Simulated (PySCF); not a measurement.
Zn2HO2F

Zn2HO2F is a small molecule, neutral, singlet. The structure, one conformer, was relaxed in the gas phase by PBE0-D3(BJ)/def2-SVP. No frequency run checks that it is a minimum.

SMILES: [OH][Zn][O][Zn][F]

```xyz
6

O    -2.167   -1.477    0.644
Zn   -0.733   -0.446    0.620
O     0.681    0.575    0.809
Zn    1.808    1.192   -0.368
F     2.951    1.832   -1.507
H    -2.519   -1.708   -0.221
```
Atoms count from 1 in this order.

Shieldings: GIAO PBE0/pcSseg-2. Shifts are against computed references at the same level: H TMS (σ 31.24 ppm). Core levels by delta-SCF with SCAN, pcX-2 on the ionised atom and pcseg-1 elsewhere, spin-free X2C; from the vacuum level, for chosen atoms.

Problem. Give the NMR and core-level values of the distinct atoms.

Solution. 
```
atoms   bonded to  σ (ppm)  δ (ppm)  core level (eV)
   O1  1 Zn + 1 H    353.2        -        1s 537.73
  Zn2         2 O   1575.0        -                -
   O3        2 Zn    376.2        -        1s 536.88
  Zn4   1 F + 1 O   1631.3        -                -
   F5        1 Zn    448.1        -        1s 690.71
   H6         1 O    31.28    -0.04                -
```

Values are those of this one static structure; atoms that internal rotation interchanges would show their mean in an NMR spectrum.

Problem. Which of O1, O3 holds its core electrons tightest, and by how much against the loosest?

Solution. O1 (bonded to 1 Zn + 1 H), by 0.85 eV over O3 (bonded to 2 Zn).

Problem. By CAM-B3LYP/def2-SVPD (TDDFT singlets, Tamm-Dancoff triplets, ionisation by delta-SCF), where does absorption start, and what does vertical ionisation take?

Solution. The lowest singlet lies at 5.07 eV (f 0.007), the strongest of the first 6 at 6.76 eV (f 0.089), the lowest triplet at 4.68 eV; vertical ionisation takes 10.68 eV.

Run times: 3 timed runs behind this (inputs of 6 atoms) took 11 s to 2 min of wall time each, on one thread of Arm Neoverse V2. For example: PBE0/pcSseg-2 NMR shielding, 41 s; TDDFT CAM-B3LYP/def2-SVPD, 2 min. Each time covers all that its run computed. The hosts were shared with other jobs.
